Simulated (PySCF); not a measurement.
**State search for NaAt**

Unrestricted PBE0; PySCF, scalar-relativistic core potentials, basis sets Na aug-cc-pVDZ, At aug-cc-pVDZ-PP with ECP60. Outer shells of the fragments: Na 3s1; At 5d10 6s2 6p5.

Followed along the bond (rough minima from three points):

```
2Ms+1  unpaired  ⟨S²⟩ at the start  R at minimum (Å)  Te (eV)
    1      none               0.00              2.82     0.00
    3  σ ↑, π ↑               2.00  none in the scan   ≤ 3.04
```

Solutions found at the starting distance of 3.000 Å, counted from the lowest of them; the search is not exhaustive and high or unbound solutions are not listed, so other states can lie among these:

```
2Ms+1  unpaired   term  E (eV)  ⟨S²⟩  ⟨Lz²⟩  μ (D)
    1      none    ¹Σ⁺    0.00  0.00   0.00  -9.62
    3  σ ↑, π ↑     ³Π    3.10  2.00   1.00   2.56
    1  σ ↑, π ↓  mixed    3.13  1.00   1.00   2.75
    3      σ ↑↑    ³Σ⁺    3.47  2.00   0.00   2.12
    3      π ↑↑  mixed    4.60  2.00   2.00   1.87
    3      π ↑↑  mixed    4.70  2.00   2.00   2.42
```

A term symbol is given only where ⟨S²⟩ and ⟨Lz²⟩ are close to those of a pure state; real π, δ and φ orbitals otherwise mix terms. A positive dipole means Na(−)At(+).

Spin–orbit coupling is left out, which matters for elements this heavy, above all for dissociation energies. Counting both spins, an empty level lies below a filled one in some of these solutions, because spin and occupation are held.

The PySCF run behind this (2 atoms in its input) took 9.4 s of wall time on one thread (processor not recorded).
